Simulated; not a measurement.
Reactions of C$_{3}$H$_{9}$NSi (`C[Si]N(C)C`).

Isolated molecules relaxed with PBE0-D4/def2-TZVP; ΔE leaves out vibrations. CBS: MP2 limit from def2 TZ/QZ plus the TZ coupled-cluster correction, frozen cores. This one scheme is used for every species. One conformer a species, not always the lowest.

Task: Order these by ΔE at CCSD(T)/CBS, lowest first. (An estimate is asked.)
A. `C[Si]N(C)C` + H₂S → `C[Si]S` + dimethylamine
B. `C[Si]N(C)C` + H₂O → `C[Si]O` + dimethylamine
C. `C[Si]N(C)C` + HCl → `CN(C)[Si]Cl` + CH₄
D. `C[Si]N(C)C` + H–F → `CN(C)[Si]F` + CH₄
E. `C[Si]N(C)C` + H₂ → `CN(C)[SiH]` + CH₄
F. `C[Si]N(C)C` + NH₃ → `CN(C)[Si]N` + CH₄
G. `C[Si]N(C)C` → `CC(C)[Si]N`

Result: D (-185.0 kJ/mol), C (-151.4 kJ/mol), F (-99.1 kJ/mol), G (-46.6 kJ/mol), E (-30.8 kJ/mol), B (-7.8 kJ/mol), A (+5.7 kJ/mol).

Largest T1 diagnostic: 0.015, for `CN(C)[SiH]`.

Wall times of runs on species here: PBE0-D4/def2-TZVP vibrational analysis (16 runs), 0.15 s to 3.4 min each. They ran on 2 to 4 threads of various AMD EPYC and Arm Neoverse processors (where recorded). Some shared hosts; development build.
